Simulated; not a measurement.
`BO[SiH2]F` + `C=CS` → `BSC=C` + `O[SiH2]F`  (ligand exchange at a B–O bond)

Calculated with an electronic-structure code (gas phase, PBE0-D4/def2-TZVP geometries, no zero-point term in ΔE). CCSD(T)/CBS adds triple-zeta CCSD(T) − MP2 to the extrapolated MP2 energy (def2 sets, frozen cores). This one scheme is used for every species. DFT in def2-TZVPP. One conformer a species, not always the lowest.

```
         level  ΔE (kJ/mol)
    r2SCANh-D4         20.1
MP2/def2-QZVPP         20.7
```

(1) What does CCSD(T)/CBS give? (An estimate is asked.)

Largest T1 diagnostic among the species: 0.014.

## Answers

(1) Computed: +23.3 kJ/mol. The listed levels differ from it by -3.2, -2.6 kJ/mol.

At CCSD(T), def2-SVP lies +13.5 kJ/mol from the extrapolated value and def2-TZVPP +1.1 kJ/mol. In def2-TZVPP, CCSD(T) changes the Hartree–Fock value by −20.6 kJ/mol (the triples alone add −4.2 kJ/mol) and MP2 changes it by −24.3 kJ/mol. From PBE to PBE0 (25 % exact exchange), in def2-TZVPP and without D4, ΔE moves by +4.1 kJ/mol.

CCSD(T)/CBS has its own doubt, a few kJ/mol and more with outer-core shells, so smaller differences from it don't rank the levels.

Wall times of runs on species here (6 to 9 atoms): CCSD(T)/def2-SVP single point (4 runs), 0.5 to 2.5 s each on 2 to 4 threads; CCSD(T)/def2-QZVPP single point, 5.6 min on 4 threads. They ran on various AMD EPYC, Arm Neoverse and Intel Xeon processors (where recorded). Some hosts were shared, so the times are rough. The program was a development build.
